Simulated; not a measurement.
Reaction (silylene formation by 1,1-elimination): `N=C[SiH2]O` → `C=N` + `O[SiH]`

Calculated with an electronic-structure code (gas phase, PBE0-D4/def2-TZVP geometries, no zero-point term in ΔE). CBS: MP2 limit from def2 TZ/QZ plus the TZ coupled-cluster correction, frozen cores. This one scheme is used for every species. DFT in def2-TZVPP. One conformer a species, not always the lowest.

`N=C[SiH2]O`:

```xyz
9

N    -1.111   -0.853   -0.728
C     0.037   -0.941   -0.189
Si    0.699    0.696    0.494
O    -0.479    1.782    0.161
H    -1.452   -1.745   -1.091
H     0.585   -1.892   -0.133
H     1.982    1.041   -0.173
H     0.949    0.572    1.954
H    -1.211    1.341   -0.293
```

`C=N`:

Z-matrix (Å, degrees):
```
C
N 1 1.261
H 1 1.096 2 124.9
H 1 1.092 2 118.8 3 -180.0
H 2 1.021 1 111.0 3 -0.0
```

`O[SiH]`:

Cartesian coordinates in Å:
```
O 0.556 0.498 -0.215
Si -0.838 -0.285 0.221
H 0.440 1.434 -0.399
H -0.158 -1.647 0.393
```

Q: Is it downhill or uphill in electronic energy at CCSD(T)/CBS, and by how much? (Estimate.)

A: Computed: Uphill: ΔE = +185.3 kJ/mol.

Q: What do these levels give: LDA (SPW92), PBE-D4, r2SCANh-D4, PBE-QIDH, BLYP, r2SCAN, RPA@PBE/def2-TZVPP, HF/def2-TZVPP, MP2/def2-TZVPP, MP2/def2-QZVPP, SCS-MP2/def2-QZVPP, HF/CBS(def2)? (Best estimate.)

A: The calculation gave: LDA (SPW92) 212.7, PBE-D4 182.0, r2SCANh-D4 203.4, PBE-QIDH 201.0, BLYP 148.4, r2SCAN 199.6, RPA@PBE/def2-TZVPP 160.0, HF/def2-TZVPP 173.7, MP2/def2-TZVPP 195.1, MP2/def2-QZVPP 198.7, SCS-MP2/def2-QZVPP 188.6, HF/CBS(def2) 173.6 kJ/mol.

Q: What do rigid-rotor, harmonic-oscillator terms from PBE0-D4/def2-TZVP frequencies (298.15 K, 1 bar) make of the CCSD(T)/CBS value? (Estimate.)

A: The calculation gave: ΔZPE = -5.0 kJ/mol, ΔH = +184.5 kJ/mol, ΔS = 164 J/(mol·K), ΔG = +135.6 kJ/mol.

Largest T1 diagnostic among the species: 0.016.

From BLYP to BHLYP (50 % exact exchange), in def2-TZVPP and without D4, ΔE moves by +33.8 kJ/mol. At CCSD(T), def2-SVP lies −16.9 kJ/mol from the extrapolated value and def2-TZVPP −6.4 kJ/mol.

Wall-clock times of runs on species here (4 to 9 atoms): CCSD(T)/def2-SVP single point (3 runs), 0.2 to 3.1 s each on 2 to 4 threads; PBE-D4/def2-TZVPP single point (3 runs), 0.4 to 2.6 s each on 2 to 4 threads; r2SCANh-D4/def2-TZVPP single point (3 runs), 0.75 to 5.5 s each on 2 to 4 threads; PBE0-D4/def2-TZVP relaxation (3 runs), 2.1 to 26 s each on 2 to 4 threads; PBE0-D4/def2-TZVP vibrational analysis (3 runs), 6 s to 2 min each on 2 to 4 threads; MP2/def2-QZVPP single point, 21 s on 2 threads. The processor was Arm Neoverse V2 (where recorded). Some hosts were shared, so the times are rough. The program was a development build.
